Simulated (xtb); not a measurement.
Relaxation of AlCl(OH)2 (start shape: T-shaped, trans Cl/O). Method: GFN2-xTB in xtb 6.7.1.

```bash
xtb start.xyz --gfn 2 --chrg 0 --uhf 0 --ohess vtight --cycles 600 --iterations 500
```

```xyz
6

Al     0.095565    -0.496909     0.673345
Cl     0.770443     0.933664     2.179141
O     -0.470382    -1.696575    -0.589402
H     -0.643477    -1.318413    -1.465729
O     -0.001089     0.850411    -0.563349
H      0.248941     1.727823    -0.234006
```

Output:

```
   -------------------------------------------------
          |                Calculation Setup                |
           -------------------------------------------------

          program call               : xtb start.xyz --gfn 2 --chrg 0 --uhf 0 --ohess vtight --cycles 600 --iterations 500
          coordinate file            : start.xyz


           -------------------------------------------------
          |                 G F N 2 - x T B                 |
           -------------------------------------------------

        Reference                      10.1021/acs.jctc.8b01176
      * Hamiltonian:
        H0-scaling (s, p, d)           1.850000    2.230000    2.230000
        zeta-weighting                 0.500000
      * Dispersion:
        s8                             2.700000
        a1                             0.520000
        a2                             5.000000
        s9                             5.000000
      * Repulsion:
        kExp                           1.500000    1.000000
        rExp                           1.000000
      * Coulomb:
        alpha                          2.000000
        third order                    shell-resolved
        anisotropic                    true
        a3                             3.000000
        a5                             4.000000
        cn-shift                       1.200000
        cn-exp                         4.000000
        max-rad                        5.000000


          ...................................................
          :                      SETUP                      :
          :.................................................:
          :  # basis functions                  30          :
          :  # atomic orbitals                  28          :
          :  # shells                           12          :
          :  # electrons                        24          :
          :  max. iterations                   500          :
          :  Hamiltonian                  GFN2-xTB          :
          :  restarted?                      false          :
          :  GBSA solvation                  false          :
          :  PC potential                    false          :
          :  electronic temp.          300.0000000     K    :
          :  accuracy                    1.0000000          :
          :  -> integral cutoff          0.2500000E+02      :
          :  -> integral neglect         0.1000000E-07      :
          :  -> SCF convergence          0.1000000E-05 Eh   :
          :  -> wf. convergence          0.1000000E-03 e    :
          :  Broyden damping             0.4000000          :
          :  net charge                          0          :
          :  unpaired electrons                  0          :
          ...................................................

 iter      E             dE          RMSdq      gap      omega  full diag
   1    -14.8354603 -0.148355E+02  0.183E+01    4.02       0.0  T
   2    -14.9186281 -0.831678E-01  0.118E+01    2.24       1.0  T
   3    -14.9192309 -0.602839E-03  0.247E+00    2.45       1.0  T
   4    -14.9255535 -0.632261E-02  0.154E+00    2.08       1.0  T
   5    -14.9278022 -0.224864E-02  0.856E-01    2.37       1.0  T
   6    -14.9279554 -0.153217E-03  0.347E-01    2.36       1.0  T
   7    -14.9279662 -0.108517E-04  0.149E-01    2.32       1.0  T
   8    -14.9279627  0.354487E-05  0.741E-02    2.35       1.0  T
   9    -14.9279769 -0.142193E-04  0.353E-02    2.33       1.2  T
  10    -14.9279780 -0.106872E-05  0.276E-02    2.33       1.5  T
  11    -14.9279795 -0.155706E-05  0.130E-02    2.34       3.1  T
  12    -14.9279795 -0.875690E-08  0.429E-03    2.34       9.5  T
  13    -14.9279796 -0.153111E-07  0.263E-03    2.34      15.5  T
  14    -14.9279796 -0.374385E-07  0.719E-04    2.34      56.8  T
  15    -14.9279796 -0.783198E-09  0.647E-04    2.34      63.1  T

   *** convergence criteria satisfied after 15 iterations ***

         #    Occupation            Energy/Eh            Energy/eV
      -------------------------------------------------------------
         1        2.0000           -1.0584317             -28.8014
       ...           ...                  ...                  ...
         6        2.0000           -0.4964800             -13.5099
         7        2.0000           -0.4708241             -12.8118
         8        2.0000           -0.4613438             -12.5538
         9        2.0000           -0.4540468             -12.3552
        10        2.0000           -0.4517394             -12.2925
        11        2.0000           -0.4373843             -11.9018
        12        2.0000           -0.4240507             -11.5390 (HOMO)
        13                         -0.3380307              -9.1983 (LUMO)
        14                         -0.2000410              -5.4434
        15                         -0.1751187              -4.7652
        16                         -0.0438186              -1.1924
[...]

     #   Z          covCN         q      C6AA      α(0)
     1  13 Al       2.240     0.421   118.746    24.084
     2  17 Cl       0.769    -0.147   103.587    15.569
     3   8 O        1.542    -0.453    21.996     6.327
     4   1 H        0.807     0.322     0.658     1.274
     5   8 O        1.542    -0.462    22.163     6.351
     6   1 H        0.807     0.320     0.664     1.279

 Mol. C6AA /au·bohr⁶  :        987.820776
 Mol. C8AA /au·bohr⁸  :      46459.826027
 Mol. α(0) /au        :         54.884672


Wiberg/Mayer (AO) data.
largest (>0.10) Wiberg bond orders for each atom

 ---------------------------------------------------------------------------
     #   Z sym  total        # sym  WBO       # sym  WBO       # sym  WBO
 ---------------------------------------------------------------------------
     1  13 Al   4.044 --     3 O    1.358     5 O    1.337     2 Cl   1.297
     2  17 Cl   1.428 --     1 Al   1.297
     3   8 O    2.303 --     1 Al   1.358     4 H    0.856
     4   1 H    0.896 --     3 O    0.856
     5   8 O    2.292 --     1 Al   1.337     6 H    0.859
     6   1 H    0.898 --     5 O    0.859
 ---------------------------------------------------------------------------

Topologies differ in total number of bonds
Writing topology from bond orders to xtbtopo.mol

molecular dipole:
                 x           y           z       tot (Debye)
 q only:       -0.028       0.194      -0.681
   full:       -0.037       0.212      -0.803       2.114
molecular quadrupole (traceless):
                xx          xy          yy          xz          yz          zz
 q only:       -0.819       1.734       4.665       0.057       1.337      -3.846
  q+dip:       -1.578       2.333       6.012       0.090       1.314      -4.434
   full:        0.795       1.378       4.932      -0.279       1.658      -5.726

           -------------------------------------------------
          |                Geometry Summary                 |
           -------------------------------------------------

      molecular mass/u    :       96.4491675
   center of mass at/Å    :        0.0923735       0.0004186       0.7927064
  moments of inertia/u·Å² :        0.7516049E+02   0.1508816E+03   0.2260421E+03
rotational constants/cm⁻¹ :        0.2242885E+00   0.1117275E+00   0.7457740E-01

 * 5 selected distances

     #   Z          #   Z                                           value/Å
     1  13 Al       2  17 Cl                                      2.0282338 (max)
     1  13 Al       3   8 O                                       1.6470116
     3   8 O        4   1 H                                       0.9460507
     1  13 Al       5   8 O                                       1.6504121
     5   8 O        6   1 H                                       0.9454541 (min)

 * 3 distinct bonds (by element types)

   Z      Z             #   av. dist./Å        max./Å        min./Å
   1 H    8 O           2     0.9457524     0.9460507     0.9454541
   8 O   13 Al          2     1.6487119     1.6504121     1.6470116
  13 Al  17 Cl          1     2.0282338     2.0282338     2.0282338

           -------------------------------------------------
          |               Frequency Printout                |
           -------------------------------------------------
 projected vibrational frequencies (cm⁻¹)
eigval :       -0.00    -0.00    -0.00     0.00     0.00     0.00
eigval :      159.14   194.77   258.56   289.53   322.62   382.87
eigval :      395.74   506.71   814.46   933.81  3772.76  3785.12
 reduced masses (amu)
   1: 25.64   2: 17.89   3: 34.63   4: 19.43   5: 25.78   6: 18.51   7: 21.25   8: 16.41
Molecule has the following symmetry elements: (sigma)
It seems to be the Cs point group
   9: 23.69  10:  2.88  11:  6.23  12:  3.07  13:  2.48  14: 27.07  15: 19.84  16: 20.72
  17:  1.92  18:  1.92
 IR intensities (km·mol⁻¹)
   1:  0.22   2:  0.16   3:  0.67   4:  0.50   5:  0.28   6:  0.40   7:  5.46   8: 28.63
   9: 15.77  10:136.77  11:120.88  12: 36.29  13:226.43  14: 30.68  15:149.14  16:132.41
  17: 38.53  18: 48.73
 Raman intensities (Ä⁴*amu⁻¹)
   1:  0.00   2:  0.00   3:  0.00   4:  0.00   5:  0.00   6:  0.00   7:  0.00   8:  0.00
   9:  0.00  10:  0.00  11:  0.00  12:  0.00  13:  0.00  14:  0.00  15:  0.00  16:  0.00
  17:  0.00  18:  0.00
 output can be read by thermo (or use thermo option).
 writing <g98.out> molden fake output.
 recommended (thermochemical) frequency scaling factor: 1.0
           -------------------------------------------------
          |             Thermodynamic Functions             |
           -------------------------------------------------

cs  symmetry found (for desy threshold:  0.10E+00) used in thermo

          ...................................................
          :                      SETUP                      :
          :.................................................:
          :  # frequencies                          12      :
          :  # imaginary freq.                       0      :
          :  linear?                             false      :
          :  only rotor calc.                    false      :
          :  symmetry                               cs      :
          :  rotational number                       1      :
          :  scaling factor                  1.0000000      :
          :  rotor cutoff                   50.0000000 cm⁻¹ :
          :  imag. cutoff                  -20.0000000 cm⁻¹ :
          :.................................................:

    mode    ω/cm⁻¹     T·S(HO)/kcal·mol⁻¹    T·S(FR)/kcal·mol⁻¹   T·S(vib)
   ------------------------------------------------------------------------
       1    159.14    -0.76327 ( 99.03%)    -0.71337 (  0.97%)    -0.76279
       2    194.77    -0.65054 ( 99.57%)    -0.65355 (  0.43%)    -0.65056
       3    258.56    -0.49836 ( 99.86%)    -0.56967 (  0.14%)    -0.49846
       4    289.53    -0.44027 ( 99.91%)    -0.53616 (  0.09%)    -0.44036
   ------------------------------------------------------------------------

   temp. (K)  partition function   enthalpy   heat capacity  entropy
                                   cal/mol     cal/K/mol   cal/K/mol   J/K/mol
 298.15  VIB   11.4                 2182.612     14.101     12.153
         ROT  0.122E+06              888.752      2.981     26.260
         INT  0.139E+07             3071.364     17.082     38.413
         TR   0.916E+27             1481.254      4.968     39.592
         TOT                        4552.6184    22.0497    78.0051   326.3732

       T/K    H(0)-H(T)+PV         H(T)/Eh          T*S/Eh         G(T)/Eh
   ------------------------------------------------------------------------
    298.15    0.725506E-02    0.341741E-01    0.370627E-01   -0.288864E-02
   ------------------------------------------------------------------------

         :::::::::::::::::::::::::::::::::::::::::::::::::::::
         ::                  THERMODYNAMIC                  ::
         :::::::::::::::::::::::::::::::::::::::::::::::::::::
         :: total free energy         -14.963343770753 Eh   ::
         ::.................................................::
         :: total energy              -14.960455132805 Eh   ::
         :: zero point energy           0.026919029564 Eh   ::
         :: G(RRHO) w/o ZPVE           -0.029807667513 Eh   ::
         :: G(RRHO) contrib.           -0.002888637948 Eh   ::
         :::::::::::::::::::::::::::::::::::::::::::::::::::::

optimized geometry written to: xtbopt.xyz


           -------------------------------------------------
          | TOTAL ENERGY              -14.960455132805 Eh   |
          | TOTAL ENTHALPY            -14.926281044087 Eh   |
          | TOTAL FREE ENERGY         -14.963343770753 Eh   |
          | GRADIENT NORM               0.000038648316 Eh/α |
          | HOMO-LUMO GAP               4.735239936272 eV   |
           -------------------------------------------------
```

Outcome: the intended bonds are there, in a shape that is trigonal planar; minimum. Bonds are judged by distance (1.2 times the sum of covalent radii, 1.32 for bridging hydrogen, 1.5 where pieces are held stiffly; atoms across a flat four-ring of two O, N, S or halogen bridges, and doubly bridged s-block atoms, are not joined).
